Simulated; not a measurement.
Species: TiN (charge 0, doublet). SMILES: [N]#[Ti]
Coordinates optimised at B3LYP-D3(BJ)/def2-TZVP:
```xyz
2

Ti     0.0000     0.0000    -0.3757
N      0.0000     0.0000     1.1809
```
Charge 0, spin multiplicity 2.

Property: vertical electron affinity (to the singlet state of charge -1; a negative value means that the extra electron is unbound and the number depends on the basis; each state is the SCF solution reached for its spin; the UHF <S^2> is 1.12 for the doublet (pure: 0.75); for the singlet the Hartree-Fock reference is unstable and T1 is 0.046; for the doublet T1 is 0.109), in eV. Conventions: valence correlation only, UHF/UKS for unpaired electrons, spin-orbit terms neglected. Frozen are the shells of the preceding noble gas and the d and f shells that filled before the atom's block. No relativistic terms. Only the aug- sets hold the full diffuse shells that anions need, so the other rows hang on the basis. Basis-set limits of correlation are two-point, X^-3; Hartree-Fock from the larger set.

```json
[
 {"level": "HF/def2-QZVPPD", "program": "unnamed code", "vertical electron affinity (eV)": "0.49"},
 {"level": "SVWN5/def2-TZVPD", "program": "unnamed code", "vertical electron affinity (eV)": "1.33"},
 {"level": "r2SCAN/def2-TZVPD", "program": "unnamed code", "vertical electron affinity (eV)": "1.00"},
 {"level": "PBE0/def2-TZVPD", "program": "unnamed code", "vertical electron affinity (eV)": "…"},
 {"level": "CAM-B3LYP/def2-TZVPD", "program": "unnamed code", "vertical electron affinity (eV)": "…"},
 {"level": "wB97M-V/def2-TZVPD", "program": "unnamed code", "vertical electron affinity (eV)": "…"},
 {"level": "B2PLYP/def2-TZVPD", "program": "unnamed code", "vertical electron affinity (eV)": "1.11"},
 {"level": "MP2/def2-TZVPPD", "program": "unnamed code", "vertical electron affinity (eV)": "2.33"},
 {"level": "MP2/CBS(def2-TZVPPD,def2-QZVPPD)", "program": "unnamed code", "vertical electron affinity (eV)": "2.46"},
 {"level": "SCS-MP2/def2-TZVPPD", "program": "unnamed code", "vertical electron affinity (eV)": "2.36"},
 {"level": "SCS-MP2/def2-QZVPPD", "program": "unnamed code", "vertical electron affinity (eV)": "2.45"},
 {"level": "CCSD/def2-TZVPPD", "program": "unnamed code", "vertical electron affinity (eV)": "1.20"},
 {"level": "CCSD/def2-QZVPPD", "program": "unnamed code", "vertical electron affinity (eV)": "1.24"}
]
```

Question: Some entries are withheld; supply them.

Answer: 
- PBE0/def2-TZVPD, vertical electron affinity (eV): 1.16
- CAM-B3LYP/def2-TZVPD, vertical electron affinity (eV): 1.21
- wB97M-V/def2-TZVPD, vertical electron affinity (eV): 1.28
